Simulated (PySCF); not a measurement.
Isotope clusters of molecular radical cations, worked from isotope masses and abundances (centroid m/z, relative intensity):

1. 103.0417 (100.0), 104.0447 (8.0)
2. 162.0529 (100.0), 163.0545 (12.6), 164.0499 (8.7), 165.0516 (0.8)
3. 148.0519 (100.0), 149.0553 (9.9), 150.0574 (0.8)
4. 141.9747 (100.0), 142.9781 (4.4), 143.9717 (64.0), 144.9751 (2.8), 145.9688 (10.3), 146.9722 (0.4)
5. 146.0311 (100.0), 147.0327 (10.7), 148.0291 (4.0)

Lines and terms under 0.3 % are left out. Candidates, as SMILES:
A. `CC[SiH2]SC(C)(C)C=O`
B. `FC/C=C/C(Cl)Cl`
C. `N#CC1=CC=CC=C1`
D. `c1c(ccc2c1cco2)CO`
E. `C[P@@]1(=O)CCC=C1[SiH3]`

Match clusters and compounds, and give each formula.

1 = C, C7H5N, monoisotopic mass of the neutral 103.0422 u; relative to that species, one 13C gives 7.6 % at +1 and one 15N gives 0.4 % at +1.
2 = A, C6H14OSSi, monoisotopic mass of the neutral 162.0535 u; relative to that species, one 13C gives 6.5 % at +1, one 29Si gives 5.1 % at +1, one 33S gives 0.8 % at +1, one 34S gives 4.5 % at +2 and one 30Si gives 3.3 % at +2.
3 = D, C9H8O2, monoisotopic mass of the neutral 148.0524 u; relative to that species, one 13C gives 9.7 % at +1 and one 18O gives 0.4 % at +2.
4 = B, C4H5Cl2F, monoisotopic mass of the neutral 141.9752 u; relative to that species, one 13C gives 4.3 % at +1 and one 37Cl gives 63.9 % at +2.
5 = E, C5H11OPSi, monoisotopic mass of the neutral 146.0317 u; relative to that species, one 13C gives 5.4 % at +1, one 29Si gives 5.1 % at +1 and one 30Si gives 3.3 % at +2.

Weight all lines of cluster 2 by their intensities. What mean results?

162.326 u over all lines, faint ones too (the ion lacks one electron, 0.0005 u); standard atomic weights give 162.322 g/mol for C6H14OSSi.

Give the exact less the nominal mass of each, in mDa.

C6H14OSSi +53.5, C4H5Cl2F -24.8, C7H5N +42.2, C9H8O2 +52.4, C5H11OPSi +31.7 (neutral, monoisotopic).

Abundances used (%; other tables differ somewhat): 14N 99.632, 15N 0.368; 12C 98.93, 13C 1.07; 1H 99.9885, 2H 0.0115; 28Si 92.2297, 29Si 4.6832, 30Si 3.0872; 32S 94.93, 33S 0.76, 34S 4.29, 36S 0.02; 16O 99.757, 17O 0.038, 18O 0.205; 35Cl 75.78, 37Cl 24.22.

Isomers would give the same cluster, so the cluster fixes the formula at best.

Masses and patterns are calculated from tabulated isotope masses and abundances.

Timing: 5 timed runs behind this (inputs of 12 to 23 atoms) needed 16 s to 1.9 min of wall time each (median 60 s), on one thread of Arm Neoverse N1 or Arm Neoverse V1 (where recorded). Some hosts were shared with other jobs.
